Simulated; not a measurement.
Reactions of C$_{2}$H$_{9}$BOSi (`CBC[SiH2]O`).

Calculated with an electronic-structure code (gas phase, PBE0-D4/def2-TZVP geometries, no zero-point term in ΔE). CCSD(T)/CBS is the MP2 limit (def2-TZVPP, def2-QZVPP) plus CCSD(T) − MP2 in def2-TZVPP, frozen cores. This one scheme is used for every species. For Ga outer-core shells are correlated without core-valence functions, which leaves a few kJ/mol of doubt a bond. Scalar relativity is left out up to krypton. One conformer a species, not always the lowest.

Order these by ΔE at CCSD(T)/CBS, lowest first. (Estimate.)
A. `CBC[SiH2]O` + `C[SiH](F)[O][AlH2]` → `C[SiH](F)O[SiH2]O` + `CB[CH2][AlH2]`
B. `CBC[SiH2]O` + `[OH][GaH][OH]` → `BC[SiH2]O` + `C[O][GaH][OH]`
C. `CBC[SiH2]O` + `BC[SiH](O)F` → `BCBC` + `O[SiH2]C[SiH](O)F`
D. `CBC[SiH2]O` + `CCO[Si](O)(O)O` → `CBOCC` + `O[SiH2]C[Si](O)(O)O`
E. `CBC[SiH2]O` + `F[SiH](F)F` → `CB[Si](F)(F)F` + `C[SiH2]O`
F. `CBC[SiH2]O` + `CO[Si](F)(Cl)Cl` → `O[SiH2]O[Si](F)(Cl)Cl` + `CBCC`

F (-157.8 kJ/mol), D (-40.2 kJ/mol), C (-7.7 kJ/mol), A (+21.3 kJ/mol), E (+43.6 kJ/mol), B (+114.6 kJ/mol).

Largest T1 diagnostic: 0.015, for `[OH][GaH][OH]`.

Wall-clock times of runs on species here: PBE0-D4/def2-TZVP vibrational analysis (13 runs), 31 s to 5 min each. They ran on 2 to 4 threads of various AMD EPYC and Arm Neoverse processors (where recorded), plus one NVIDIA H100 GPU for one of the runs. Some shared hosts and GPUs; development build.
